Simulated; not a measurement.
All-electron atom: Ho+ in [Kr] 4d10 4f11 5s1 5p6 6s1 6p1 (not the ground configuration).

Method: Dirac Kohn-Sham, LDA (Slater exchange, VWN5 correlation), spin-unpolarised, spherical densities, finite nucleus; open shells fill j = l - 1/2 first; Fermi nuclear charge, rms radius 5.2022 fm; computed with a radial shooting solver on a logarithmic mesh with Libxc functionals.

Energy parts (eV):
part                      energy
total                 -343326.91
kinetic                377576.75
electron-nucleus      -847291.79
Hartree                133548.72
exchange-correlation    -7160.59

Orbitals (lengths in bohr, moments of r in powers of bohr):
| orbital | occ. | eigenvalue (eV) | <r^4> | small-component weight |
|---|---|---|---|---|
| 1s1/2 | 2 | -55387.58 | 9.281e-07 | 6.26e-02 |
| 2s1/2 | 2 | -9272.359 | 0.0001444 | 1.39e-02 |
| 2p1/2 | 2 | -8830.436 | 0.00008852 | 1.40e-02 |
| 2p3/2 | 4 | -7974.469 | 0.0001196 | 1.29e-02 |
| 3s1/2 | 2 | -2080.593 | 0.005519 | 4.47e-03 |
| 3p1/2 | 2 | -1886.508 | 0.004962 | 4.42e-03 |
| 3p3/2 | 4 | -1707.783 | 0.006211 | 4.10e-03 |
| 3d3/2 | 4 | -1373.335 | 0.004392 | 3.99e-03 |
| 3d5/2 | 6 | -1334.240 | 0.004707 | 3.90e-03 |
| 4s1/2 | 2 | -421.3838 | 0.1355 | 1.44e-03 |
| 4p1/2 | 2 | -344.3135 | 0.1525 | 1.36e-03 |
| 4p3/2 | 4 | -304.0985 | 0.1919 | 1.24e-03 |
| 4d3/2 | 4 | -176.8777 | 0.2694 | 1.06e-03 |
| 4d5/2 | 6 | -169.5870 | 0.2904 | 1.03e-03 |
| 5s1/2 | 1 | -63.8739 | 4.767 | 3.01e-04 |
| 5p1/2 | 2 | -42.5941 | 7.908 | 2.40e-04 |
| 5p3/2 | 4 | -37.2116 | 10.44 | 2.11e-04 |
| 4f5/2 | 6 | -17.5371 | 2.257 | 6.15e-04 |
| 4f7/2 | 5 | -16.5382 | 2.496 | 6.01e-04 |
| 6s1/2 | 1 | -11.4021 | 238.5 | 4.57e-05 |
| 6p1/2 | 1 | -7.4978 | 530.5 | 3.10e-05 |
| 6p3/2 | 0 | -6.9293 | 656.7 | 2.82e-05 |

The highest occupied level is 6p1/2 at -7.498 eV. Summed over all electrons, <r^2> = 65.89 bohr^2, which gives a Langevin (diamagnetic) susceptibility term of -52.2 x 10^-6 cm^3/mol. The density falls to 0.001 e/bohr^3 at r = 4.96 bohr.

The run behind this needed 0.21 s of wall time on one thread (processor not recorded).
